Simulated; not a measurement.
Program: an electronic-structure code. Geometries: PBE0-D4/def2-TZVP. ΔE: electronic, gas phase. CCSD(T)/CBS is the MP2 limit (def2-TZVPP, def2-QZVPP) plus CCSD(T) − MP2 in def2-TZVPP, frozen cores. This one scheme is used for every species. DFT in def2-TZVPP. B3LYP here is the variant with VWN-RPA as its local correlation; programs differ in this. One conformer a species, not always the lowest. Close contacts that the SMILES don't draw, and that count in the energies: H···Al 1.82 Å in `[AlH2][SiH2][O][AlH][SiH3]`.

`[AlH2][SiH2][O][AlH][SiH3]` + `[SiH3]N[SiH3]` → `[AlH2][N]([SiH3])[SiH3]` + `[SiH3][O][AlH][SiH3]`  (cleavage of the Al–Si bond)

```csv
level,ΔE (kcal/mol),difference from CCSD(T)/CBS
r2SCAN-D4,-11.3,4.9
B3LYP-D4,-18.5,-2.3
PBE,-8.0,8.2
r2SCAN,-11.5,4.7
HF/def2-TZVPP,-31.5,-15.3
CCSD/def2-TZVPP,-19.4,-3.2
CCSD(T)/def2-TZVPP,-17.3,-1.1
HF/CBS(def2),-32.1,-15.9
MP2/CBS(def2),-18.2,-2.0
CCSD/CBS(def2),-18.4,-2.2
CCSD(T)/CBS,-16.2,0
```

Largest T1 diagnostic among the species: 0.015.

The D4 term adds +2.2 kcal/mol with B3LYP and +1.1 kcal/mol with PBE0; it sums over pairs of atoms, weighted by their polarisabilities, and B3LYP, whose exchange is more repulsive, gets the larger term. From PBE to PBE0 (25 % exact exchange), in def2-TZVPP and without D4, ΔE moves by −1.8 kcal/mol. In def2-TZVPP, CCSD(T) changes the Hartree–Fock value by +14.3 kcal/mol (the triples alone add +2.2 kcal/mol) and MP2 changes it by +12.3 kcal/mol.

CCSD(T)/CBS has its own doubt, a few kJ/mol and more with outer-core shells, so smaller differences from it don't rank the levels.

Wall times of runs on species here (10 to 13 atoms): PBE0-D4/def2-TZVPP single point (4 runs), 1.9 to 7 s each; r2SCAN-D4/def2-TZVPP single point (4 runs), 3 to 9.5 s each; PBE0-D4/def2-TZVP relaxation (4 runs), 16 to 63 s each; PBE0-D4/def2-TZVP vibrational analysis (3 runs), 86 s to 5 min each. They ran on 2 to 4 threads of Arm Neoverse V2 or Intel Xeon 6975P-C (where recorded). Some hosts were shared, so the times are rough. The program was a development build.
